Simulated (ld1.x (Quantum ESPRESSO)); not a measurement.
## cobalt: TM pseudisation with PBE, scalar-relativistic reference atom.

The input file (ld1.x (Quantum ESPRESSO) 7.5):

```
&input
   title='Co', zed=27., rel=1, dft='PBE', iswitch=3,
   config='[Ar] 3d7 4s1 4p1',
   nld=3, rlderiv=1.05, eminld=-10.0, emaxld=5.0, deld=0.04
 /
 &inputp
   pseudotype=2, tm=.true., lloc=-1, rcloc=0.90,
   nlcc=.false.,
   file_pseudopw='Co.UPF', file_wfcaegen='ae.wfc', file_wfcncgen='nc.wfc', file_beta='beta', file_chi='chi'
 /
3
3S  1  0   2.00   0.00  0.95  0.95  0.0
3P  2  1   6.00   0.00  0.90  0.90  0.0
3D  3  2   7.00   0.00  0.95  0.95  0.0
 &test
   configts(1)='3s2 3p6 3d7 4s1 4p1'
 /
```

Command:

```bash
ld1.x < Co.in > Co.out
```

Output (shortened: banner, matrices, multipoles, cross overlaps and the repeated all-electron block are left out):

```
Program LD1 v.7.5
     --------------------------- All-electron run ----------------------------

     Co
     scalar relativistic calculation

     atomic number is 27.00
     dft =PBE   lsd =0 sic =0 latt =0  beta=0.20 tr2=1.0E-14
     Exchange-correlation= PBE
                           (   1   4   3   4   0   0   0)
     mesh =1193 r(mesh) =  99.89935 a.u. xmin = -7.00 dx = 0.01250
     1 Ry =  13.60569312 eV, c = 137.03599908

     n l     nl                  e(Ry)          e(Ha)          e(eV)
     1 0     1S 1( 2.00)      -558.2199      -279.1100     -7594.9688
     2 0     2S 1( 2.00)       -66.2053       -33.1027      -900.7695
     2 1     2P 1( 6.00)       -56.7199       -28.3600      -771.7137
     3 0     3S 1( 2.00)        -7.6633        -3.8317      -104.2649
     3 1     3P 1( 6.00)        -4.9613        -2.4807       -67.5022
     3 2     3D 1( 7.00)        -0.7359        -0.3680       -10.0128
     4 0     4S 1( 1.00)        -0.4867        -0.2434        -6.6223
     4 1     4P 1( 1.00)        -0.1558        -0.0779        -2.1191

     final scf error:  1.4E-15 reached in  29 iterations

     Etot =   -2785.975082 Ry,   -1392.987541 Ha,  -37905.122020 eV

     Ekin =    2821.947597 Ry,    1410.973799 Ha,   38394.553017 eV
     Encl =   -6670.647938 Ry,   -3335.323969 Ha,  -90758.788783 eV
     Eh   =    1181.238275 Ry,     590.619137 Ha,   16071.565474 eV
     Exc  =    -118.513016 Ry,     -59.256508 Ha,   -1612.451728 eV

     normalization and overlap integrals

     s(1S/1S) =  1.000000  <r> =   0.0562  <r2> =    0.0042  r(max) =   0.0366
     s(2S/2S) =  1.000000  <r> =   0.2555  <r2> =    0.0770  r(max) =   0.2131
     s(2P/2P) =  1.000000  <r> =   0.2250  <r2> =    0.0622  r(max) =   0.1723
     s(3S/3S) =  1.000000  <r> =   0.7738  <r2> =    0.6916  r(max) =   0.6648
     s(3P/3P) =  1.000000  <r> =   0.8162  <r2> =    0.7864  r(max) =   0.6816
     s(3D/3D) =  1.000000  <r> =   1.0585  <r2> =    1.5055  r(max) =   0.6648
     s(4S/4S) =  1.000000  <r> =   2.8088  <r2> =    9.1805  r(max) =   2.2629
     s(4P/4P) =  1.000000  <r> =   4.0803  <r2> =   19.9835  r(max) =   3.0931

     ------------------------ End of All-electron run ------------------------

     --------------------- Generating NC pseudopotential ---------------------

      Generating local potential from pseudized AE potential:
      Matching radius rcloc =   0.9000

      Local pseudo, rcloc= 0.909 Estimated cut-off energy=    29.92 Ry

      Wfc   3S  rcut= 0.955  Using Troullier-Martins method

      Wfc   3P  rcut= 0.909  Using Troullier-Martins method

      Wfc   3D  rcut= 0.955  Using Troullier-Martins method

     ------------------- End of pseudopotential generation -------------------

     Computing logarithmic derivative in   1.04910
     Computing logarithmic derivative in   1.04910
     Computing the partial wave expansion
     R is outside the sphere for l=    0 j= 0.00
     R is outside the sphere for l=    1 j= 0.00
     R is outside the sphere for l=    2 j= 0.00

     ---------------------- Testing the pseudopotential ----------------------

     Co
     scalar relativistic calculation

     atomic number is 27.00   valence charge is 17.00
     dft =PBE   lsd =0 sic =0 latt =0  beta=0.20 tr2=1.0E-14
     mesh =1193 r(mesh) =  99.89935 xmin = -7.00 dx = 0.01250

     n l     nl             e AE (Ry)        e PS (Ry)    De AE-PS (Ry)
     1 0     3S   1( 2.00)       -7.66333       -7.66340        0.00007
     2 1     3P   1( 6.00)       -4.96132       -4.96143        0.00011
     3 2     3D   1( 7.00)       -0.73593       -0.73592       -0.00001
     2 0     4S   1( 1.00)       -0.48673       -0.49785        0.01112  !
     3 1     4P   1( 1.00)       -0.15575       -0.15623        0.00048

     eps = 5.6E-15  iter = 17

     Etot =   -2785.975082 Ry,   -1392.987541 Ha,  -37905.122020 eV
     Etotps =  -290.111747 Ry,    -145.055874 Ha,   -3947.171407 eV

     Ekin =     163.286787 Ry,      81.643393 Ha,    2221.629909 eV
     Encl =    -668.525634 Ry,    -334.262817 Ha,   -9095.754625 eV
     Ehrt =     248.026998 Ry,     124.013499 Ha,    3374.579226 eV
     Ecxc =     -29.168999 Ry,     -14.584500 Ha,    -396.864450 eV
     Epseu=      -3.730899 Ry,      -1.865450 Ha,     -50.761467 eV

     ---------------------- End of pseudopotential test ----------------------
```

Generation and configuration tests took about 1.2 s on one core of a shared server CPU.
